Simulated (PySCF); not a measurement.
Isomers of C8H14, mass 110.110 u with the commonest isotopes. Theory: PBE0/pcSseg-1 in PySCF (dipole) on a GFN2-xTB geometry, gas phase. One conformer each, none proved a minimum here; rigid rotors.

Question: Order these by radius of gyration √(Σ m r²/M), smallest first.
A. `[CH2:1]=[CH:2][CH:3]1[CH2:4][CH2:5][CH2:6][CH2:7][CH2:8]1` with C1–C2–C3–C4 -120°, C2–C3–C4–C5 -179°, C3–C4–C5–C6 58°, C4–C5–C6–C7 -57°, C5–C6–C7–C8 57°
B. `[CH2:1]=[C:2]1[CH2:3][CH2:4][CH2:5][C@H:6]([CH3:7])[CH2:8]1` with C1–C2–C3–C4 122°, C2–C3–C4–C5 56°, C3–C4–C5–C6 -58°, C4–C5–C6–C7 180°
C. `[CH:1]#[C:2][CH2:3][CH2:4][C@H:5]([CH3:6])[CH2:7][CH3:8]` with C2–C3–C4–C5 -58°, C3–C4–C5–C6 -66°, C4–C5–C7–C8 -171°
D. `[CH3:1][CH:2]([CH3:3])[CH:4]1[CH2:5][CH:6]=[CH:7][CH2:8]1` with C1–C2–C4–C5 -59°, C2–C4–C5–C6 -144°, C4–C5–C6–C7 13°, C6–C7–C8–C4 -13°, C2–C4–C8–C7 144°
E. `[CH2:1]=[C:2]=[C:3]([CH3:4])[CH2:5][CH2:6][CH2:7][CH3:8]` with C2–C3–C5–C6 -96°, C3–C5–C6–C7 180°, C5–C6–C7–C8 180°

Answer: B (1.980 Å), D (2.057 Å), A (2.083 Å), C (2.289 Å), E (2.510 Å).

Question: Order these by dipole moment, largest first.
A. `[CH2:1]=[CH:2][CH:3]1[CH2:4][CH2:5][CH2:6][CH2:7][CH2:8]1` with C1–C2–C3–C4 -120°, C2–C3–C4–C5 -179°, C3–C4–C5–C6 58°, C4–C5–C6–C7 -57°, C5–C6–C7–C8 57°
B. `[CH3:1][CH:2]([CH3:3])[CH:4]1[CH2:5][CH:6]=[CH:7][CH2:8]1` with C1–C2–C4–C5 -59°, C2–C4–C5–C6 -144°, C4–C5–C6–C7 13°, C6–C7–C8–C4 -13°, C2–C4–C8–C7 144°
C. `[CH2:1]=[C:2]=[C:3]([CH3:4])[CH2:5][CH2:6][CH2:7][CH3:8]` with C2–C3–C5–C6 -96°, C3–C5–C6–C7 180°, C5–C6–C7–C8 180°

Answer: C (0.65 D), A (0.46 D), B (0.22 D).

Question: Order these by rotational constant A, smallest first.
A. `[CH2:1]=[C:2]1[CH2:3][CH2:4][CH2:5][C@H:6]([CH3:7])[CH2:8]1` with C1–C2–C3–C4 122°, C2–C3–C4–C5 56°, C3–C4–C5–C6 -58°, C4–C5–C6–C7 180°
B. `[CH:1]#[C:2][CH2:3][CH2:4][C@H:5]([CH3:6])[CH2:7][CH3:8]` with C2–C3–C4–C5 -58°, C3–C4–C5–C6 -66°, C4–C5–C7–C8 -171°
C. `[CH3:1][CH:2]([CH3:3])[CH:4]1[CH2:5][CH:6]=[CH:7][CH2:8]1` with C1–C2–C4–C5 -59°, C2–C4–C5–C6 -144°, C4–C5–C6–C7 13°, C6–C7–C8–C4 -13°, C2–C4–C8–C7 144°
D. `[CH2:1]=[CH:2][CH:3]1[CH2:4][CH2:5][CH2:6][CH2:7][CH2:8]1` with C1–C2–C3–C4 -120°, C2–C3–C4–C5 -179°, C3–C4–C5–C6 58°, C4–C5–C6–C7 -57°, C5–C6–C7–C8 57°
E. `[CH2:1]=[C:2]=[C:3]([CH3:4])[CH2:5][CH2:6][CH2:7][CH3:8]` with C2–C3–C5–C6 -96°, C3–C5–C6–C7 180°, C5–C6–C7–C8 180°

Answer: A (3077 MHz), B (3307 MHz), E (3672 MHz), C (3909 MHz), D (4115 MHz).

| SMILES | point group | Ia (u·Å²) | Ib (u·Å²) | Ic (u·Å²) | κ | μa (D) | μb (D) | μc (D) |
| --- | --- | --- | --- | --- | --- | --- | --- | --- |
| C=C=C(C)CCCC | C1 | 137.64 | 587.21 | 662.74 | -0.93 | 0.51 | 0.41 | 0.03 |
| CC(C)C1CC=CC1 | Cs | 129.27 | 349.75 | 452.80 | -0.76 | 0.20 | 0.00 | 0.08 |
| C=C1CCC[C@H](C)C1 | C1 | 164.24 | 289.12 | 410.13 | -0.44 | 0.47 | 0.38 | 0.03 |
| C#CCC[C@H](C)CC | C1 | 152.81 | 482.58 | 518.81 | -0.94 | 0.44 | 0.45 | 0.16 |
| C=CC1CCCCC1 | Cs | 122.80 | 377.27 | 455.16 | -0.85 | 0.46 | 0.00 | 0.01 |
| CC(C)[C@@H]1C=CCC1 | C1 | 129.44 | 352.39 | 454.02 | -0.77 | 0.01 | 0.18 | 0.02 |

Run times: 6 timed runs behind this (PBE0/pcSseg-1 NMR shielding; inputs of 22 atoms) took 33 to 46 s of wall time each (median 35 s), on one thread of Arm Neoverse V1 (where recorded). Some hosts were shared with other jobs, which can slow a run.
